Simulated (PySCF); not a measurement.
CLi6. Atoms are numbered in the order given.

```xyz
7

C      0.0000     0.0000     0.0000
Li     0.0000     1.9838     0.0000
Li     0.0000    -1.9838     0.0000
Li    -1.9838     0.0000     0.0000
Li     1.9838     0.0000     0.0000
Li     0.0000     0.0000     1.9838
Li     0.0000     0.0000    -1.9838
```

Geometry: B3LYP-D3(BJ)/def2-TZVP.

Level of theory: IEF-PCM-M06-2X/def2-SVP run with PySCF.

The values are the electrostatic part of the solvation free energy, E(continuum) − E(gas) at the gas-phase geometry, in a cavity of scaled van der Waals radii (PySCF's table); cavitation and dispersion terms are not included. A continuum can't describe solvent molecules that bind to the metal. In vacuum the orbital gap is 2.63 eV. The dipole moment in vacuum is 0.00 D.

Computed values in water (ε = 78.36), chloroform (ε = 4.71), acetone (ε = 20.49):
```csv
solvent,ε,ΔG(elec) (kcal/mol),dipole (D),gap (eV)
water,78.36,-1.9,0.00,2.64
chloroform,4.71,-1.4,0.00,2.63
acetone,20.49,-1.8,0.00,2.63
```
